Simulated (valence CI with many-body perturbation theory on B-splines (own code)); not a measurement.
## Energy levels of Fm⁸⁷⁺

Method: valence CI with perturbative core correlation (CI+MBPT): three valence electrons over a frozen Dirac-Fock core [Ne], radial functions for each j: 11 s, 11 p, 10 d, 8 f, 5 g, 2 h, with the one-electron correlation potential Σ1 (screened to all orders), the two-electron term Σ2, the three-electron term Σ3, Breit, model QED; selected single and double excitations, second order for the rest, scaled by the run's own slope (own B-spline code, finite nucleus).

The last digits are not significant, and no measured levels were compared; by estimate large intervals hold to a few tenths of a per cent, small ones and those within an open d or f shell to about a per cent.

Levels 1 to 45 of 155, with energies above the lowest level, (3s^2 3p1/2) J=1/2. "Leading %" is the weight of the configuration and term that name the level; weights of strongly mixed levels are sums over their largest components and can fall short. In the jj column 3d3/2^4 stands for four electrons in 3d with j = 3/2. Lifetimes count E1, E2, E3, M1 and M2 decay at the calculated energies, and are blank where another channel may lead or the interval is too uncertain; long ones can be off by a factor of two.

```csv
No.,Configuration,Term,J,E (eV),Leading %,g,Lifetime,Second component,Leading jj
1,3s2 3p,2P°,1/2,0.0,100,0.626,,,3s^2 3p1/2 (100 %)
2,3s 3p2,4P,1/2,281.1,47,2.005,10.9 ps,32 % 3s 3p2 2S,3s 3p1/2^2 (100 %)
3,3s2 3p,2P°,3/2,1623.2,99,1.307,25.9 ps,,3s^2 3p3/2 (99 %)
4,3s 3p2,4P,3/2,1855.6,85,1.579,3.09 ps,11 % 3s 3p2 2D,3s 3p1/2 3p3/2 (98 %)
5,3s 3p2,2D,5/2,1883.7,65,1.308,26.7 ps,35 % 3s 3p2 4P,3s 3p1/2 3p3/2 (99 %)
6,3s 3p2,2D,3/2,1905.4,34,0.961,157 fs,33 % 3s2 3d 2D,3s 3p1/2 3p3/2 (66 %)
7,3s 3p2,2P,1/2,1928.4,68,1.294,19.1 fs,32 % 3s 3p2 4P,3s 3p1/2 3p3/2 (100 %)
8,3s2 3d,2D,3/2,1977.2,65,0.842,13.3 fs,22 % 3s 3p2 2D,3s^2 3d3/2 (65 %)
9,3s 3p 3d,4F°,3/2,2161.5,65,0.602,7.11 ps,13 % 3s 3p 3d 2D°,3s 3p1/2 3d3/2 (92 %)
10,3s 3p 3d,2F°,5/2,2191.9,37,0.990,15.5 ps,37 % 3s 3p 3d 4F°,3s 3p1/2 3d3/2 (100 %)
11,3p3,2P°,3/2,2192.7,31,1.150,250 fs,18 % 3p3 2D°,3p1/2^2 3p3/2 (63 %)
12,3s 3p 3d,4D°,1/2,2234.9,52,0.413,25.3 fs,42 % 3s 3p 3d 2P°,3s 3p1/2 3d3/2 (100 %)
13,3s 3p 3d,4D°,3/2,2255.6,22,1.252,13.6 fs,21 % 3s 3p 3d 2P°,3s 3p1/2 3d3/2 (72 %)
14,3s2 3d,2D,5/2,2281.7,99,1.176,677 fs,,3s^2 3d5/2 (99 %)
15,3p2 3d,2D,3/2,2499.7,43,0.769,3.17 ps,32 % 3p2 3d 4F,3p1/2^2 3d3/2 (99 %)
16,3s 3p 3d,4P°,5/2,2519.6,38,1.338,701 fs,32 % 3s 3p 3d 4D°,3s 3p1/2 3d5/2 (100 %)
17,3s 3p 3d,2F°,7/2,2543.2,41,1.214,806 fs,36 % 3s 3p 3d 4F°,3s 3p1/2 3d5/2 (100 %)
18,3s 3p 3d,2F°,5/2,2558.3,49,1.021,742 fs,24 % 3s 3p 3d 2D°,3s 3p1/2 3d5/2 (100 %)
19,3s 3p 3d,2P°,3/2,2562.4,39,1.113,356 fs,31 % 3s 3p 3d 2D°,3s 3p1/2 3d5/2 (98 %)
20,3p2 3d,2D,5/2,2852.8,37,1.177,690 fs,18 % 3p2 3d 4D,3p1/2^2 3d5/2 (99 %)
21,3s 3p2,4P,5/2,3494.8,65,1.431,79.2 fs,35 % 3s 3p2 2D,3s 3p3/2^2 (100 %)
22,3s 3p2,2S,1/2,3551.0,67,1.943,26.1 fs,21 % 3s 3p2 4P,3s 3p3/2^2 (99 %)
23,3s 3p2,2P,3/2,3561.6,57,1.176,12.8 fs,32 % 3s 3p2 2D,3s 3p3/2^2 (99 %)
24,3p3,2D°,5/2,3784.9,44,1.191,67.5 fs,22 % 3s 3p 3d 4D°,3s 3p3/2 3d3/2 (56 %)
25,3p3,4S°,3/2,3800.8,37,1.410,26.6 fs,30 % 3p3 2D°,3p1/2 3p3/2^2 (67 %)
26,3s 3p 3d,4P°,1/2,3816.4,76,2.092,31.8 fs,9 % 3s 3p 3d 4D°,3s 3p3/2 3d3/2 (91 %)
27,3s 3p 3d,4D°,3/2,3819.4,35,1.232,16.4 fs,20 % 3s 3p 3d 4P°,3s 3p3/2 3d3/2 (76 %)
28,3s 3p 3d,2F°,7/2,3827.0,47,1.185,34.8 fs,42 % 3s 3p 3d 4F°,3s 3p3/2 3d3/2 (99 %)
29,3p3,2P°,1/2,3828.9,63,0.661,24.3 fs,18 % 3s 3p 3d 2P°,3p1/2 3p3/2^2 (63 %)
30,3p3,2D°,5/2,3834.2,35,1.119,16.4 fs,23 % 3s 3p 3d 4F°,3s 3p3/2 3d3/2 (64 %)
31,3s 3p 3d,2D°,3/2,3874.3,54,1.008,11.4 fs,16 % 3s 3p 3d 4P°,3s 3p3/2 3d3/2 (90 %)
32,3s 3p 3d,2F°,5/2,3890.0,49,0.997,9.48 fs,20 % 3p3 2D°,3s 3p3/2 3d3/2 (80 %)
33,3s 3p 3d,2P°,1/2,3903.1,50,0.614,8.87 fs,26 % 3p3 2P°,3s 3p3/2 3d3/2 (73 %)
34,3p2 3d,2F,5/2,4078.5,44,0.944,55.6 fs,32 % 3p2 3d 4F,3p1/2 3p3/2 3d3/2 (86 %)
35,3p2 3d,4F,3/2,4092.6,40,0.863,31.0 fs,25 % 3p2 3d 4D,3p1/2 3p3/2 3d3/2 (97 %)
36,3p2 3d,4D,1/2,4097.7,80,0.165,25.4 fs,16 % 3p2 3d 2P,3p1/2 3p3/2 3d3/2 (99 %)
37,3p2 3d,2G,7/2,4105.3,57,0.989,28.3 fs,25 % 3p2 3d 2F,3p1/2 3p3/2 3d3/2 (99 %)
38,3s 3p 3d,4F°,9/2,4112.8,100,1.307,49.4 ps,,3s 3p3/2 3d5/2 (100 %)
39,3s 3d2,4F,3/2,4131.6,35,0.833,18.0 fs,16 % 3p2 3d 2D,3s 3d3/2^2 (53 %)
40,3p2 3d,4F,5/2,4136.6,25,1.081,20.1 fs,24 % 3p2 3d 2D,3p1/2 3p3/2 3d3/2 (74 %)
41,3p2 3d,2P,1/2,4142.8,26,1.711,26.1 fs,26 % 3p2 3d 4P,3p1/2 3p3/2 3d3/2 (73 %)
42,3s 3p 3d,2D°,5/2,4145.0,44,1.331,121 fs,39 % 3s 3p 3d 4P°,3s 3p3/2 3d5/2 (99 %)
43,3s 3p 3d,4D°,7/2,4155.7,48,1.264,334 fs,40 % 3s 3p 3d 2F°,3s 3p3/2 3d5/2 (99 %)
44,3s 3p 3d,2D°,3/2,4163.5,45,1.121,155 fs,35 % 3s 3p 3d 2P°,3s 3p3/2 3d5/2 (99 %)
45,3s 3d2,4F,3/2,4166.9,35,0.839,11.6 fs,24 % 3p2 3d 2D,3p1/2 3p3/2 3d3/2 (55 %)
```

The ionisation energy to 3s2 1S_0 of the next ion comes out as 14402 eV (NIST: 14400 ± 250 eV (theoretical)). All 155 levels together are meant to be complete up to 7341.4 eV.

Run time: a run of the calculation behind this needed 68 s on one thread of Arm Neoverse V1. The host was shared with other jobs.
